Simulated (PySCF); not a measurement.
ammonium (H4N), SMILES [NH4+], charge +1. Heavy atoms are numbered as in [NH4+:1]. Hydrogens are named by the atom that carries them.

The structure is a stationary point at B3LYP-D3(BJ)/def2-TZVPD.

The numbers are results of M06-2X/def2-TZVPD (PySCF), not measurements.

Atomic charges (e), one atom of each kind:

```json
[
 {"atom": "N1 (NH4)", "IAO": "-0.48", "meta-Löwdin": "-0.33"},
 {"atom": "H on N1", "IAO": "0.37", "meta-Löwdin": "0.33"}
]
```
